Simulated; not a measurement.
Task: Isoelectronic series with 16 electrons, all held in the configuration [Ne] 3s2 3p4, which need not be the ground one along the series. Method: scalar-relativistic Kohn-Sham, LDA (Slater exchange, Perdew-Wang correlation), spin-polarised, spherical densities, point nucleus; open shells are filled with parallel spins first (spin-orbit coupling, left out, can overturn this in heavy ions); computed with a radial shooting solver on a logarithmic mesh with Libxc functionals. Total energies (hartree) and orbital eigenvalues (Ry):

ion,E (hartree),3p down,3p up
S,-397.85962,-0.45619,-0.56712
Sc5+,-754.57714,-7.45745,-7.69031
Fe10+,-1231.31570,-20.33476,-20.67969
Ga15+,-1829.61549,-38.91706,-39.37248
Kr20+,-2551.68483,-63.20749,-63.77335
Nb25+,-3400.29781,-93.25063,-93.92742
Pd30+,-4378.82260,-129.1129,-129.9014
Sb35+,-5491.28570,-170.8777,-171.7790
Ba40+,-6742.4628,-218.6438,-219.6589
Pm45+,-8137.9995,-272.5251,-273.6555
Dy50+,-9684.5703,-332.6509,-333.8980
Os60+,-13264.0001,-472.2343,-473.7205
Tl65+,-15317.6560,-552.0341,-553.6430
Rn70+,-17564.8807,-638.7645,-640.4987
Pa75+,-20022.7569,-732.6443,-734.5068
Cm80+,-22712.8154,-833.9133,-835.9074
Md85+,-25662.8890,-942.8334,-944.9632
Sg90+,-28910.1580,-1059.689,-1061.959
Rg95+,-32506.4971,-1184.786,-1187.203
Lv100+,-36528.7164,-1318.449,-1321.021

Estimate the row of Lu55+.

Result: E (hartree) -11390.0904; 3p down -399.1666; 3p up -400.5322.

Cost: 21 timed runs behind this took 0.14 to 0.18 s of wall time each (median 0.16 s), on one thread (processor not recorded).
